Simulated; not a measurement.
One start relaxed at several levels (unnamed code in def2-TZVP with def2 ECPs; the program runs unrestricted): PtS, multiplicity 5.

```xyz
2

Pt    -0.0156    -0.0382    -1.0799
S      0.0156     0.0382     1.0799
```
Charge 0, spin multiplicity 5.

Bonds are judged by distance (1.2 times the sum of covalent radii, 1.32 for bridging hydrogen, 1.5 where pieces are held stiffly; atoms across a flat four-ring of two O, N, S or halogen bridges, and doubly bridged s-block atoms, are not joined).

The multiplicity alone is fixed; the levels may sit in different spatial states. CCSD(T) was run as well and is left out as doubtful (T1 = 0.056).

| level | first stationary point | lowering from it (kcal/mol) | final structure | point group | Pt–S bonds (Å) | lowest mode (cm⁻¹) | rough cost (core-s, shared machine) |
|---|---|---|---|---|---|---|---|
| PBE | minimum | 0.0 | same bonds | C∞v | 2.185 | 389 | 40 |
| r2SCAN | minimum | 0.0 | same bonds | C∞v | 2.165 | 409 | 100 |
| B3LYP (VWN5) | minimum | 0.0 | same bonds | C∞v | 2.197 | 380 | 40 |
| PBE0 | minimum | 0.0 | same bonds | C∞v | 2.158 | 412 | 30 |

Spin–orbit coupling is left out, which matters for heavy atoms.
PBE: At this level the state lies 46.9 kcal/mol above the end found at multiplicity 3.
PBE: At the end point <S²> = 6.00.
r2SCAN: At this level the state lies 45.8 kcal/mol above the end found at multiplicity 3.
r2SCAN, B3LYP (VWN5), PBE0: At the end point <S²> = 6.01.
B3LYP (VWN5): At this level the state lies 45.6 kcal/mol above the end found at multiplicity 3.
PBE0: At this level the state lies 44.9 kcal/mol above the end found at multiplicity 3.
